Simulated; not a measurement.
Total energies of ZnMe(vinyl) (C3H6Zn) from the program at PBE-D4/def2-TZVPD, gas phase (1 Eh = 27.2114 eV = 2625.5 kJ/mol). The reference geometry is relaxed at PBE-D4/def2-SVP.

```csv
state,geometry,energy (Eh)
charge 0 singlet,reference,-1896.90036
charge -1 doublet,reference,-1896.88353
free Zn atom (singlet),–,-1779.12990
free C atom (triplet),–,-37.79605
free H atom (doublet),–,-0.49962
```

Task: Work out the vertical electron affinity, to the doublet.

Result: E(charge 0 singlet) − E(charge -1 doublet) = -1896.90036 − (-1896.88353) = -0.01683 Eh = -0.46 eV; negative, so the extra electron isn't bound.

Task: What is the binding energy per atom against free atoms?

Result: Atoms: 1 × (-1779.12990) + 3 × (-37.79605) + 6 × (-0.49962) = -1895.51577 Eh. Binding: -1895.51577 − (-1896.90036) = 1.38459 Eh = 37.68 eV, or 3.77 eV for each of 10 atoms (no zero-point energy, no counterpoise term).

At PBE-D4/def2-TZVPD the highest occupied level of the charge -1 doublet lies above zero (up to 1.83 eV). By energy differences it is unbound by 0.46 eV (vertical, to the charge 0 singlet, at PBE-D4/def2-TZVPD) and held by the finite basis.

Run times: of two timed runs behind this (PBE-D4/def2-TZVPD single point; inputs of 10 atoms), the shorter took 2.2 s of wall time and the longer 16 s, on 4 threads of Arm Neoverse V1. Launch command: `dft run in.yaml --threads 4 --pin off --events-out ev --progress --plain --max-ram 3916MiB`. The hosts were shared, and the program was a development build.
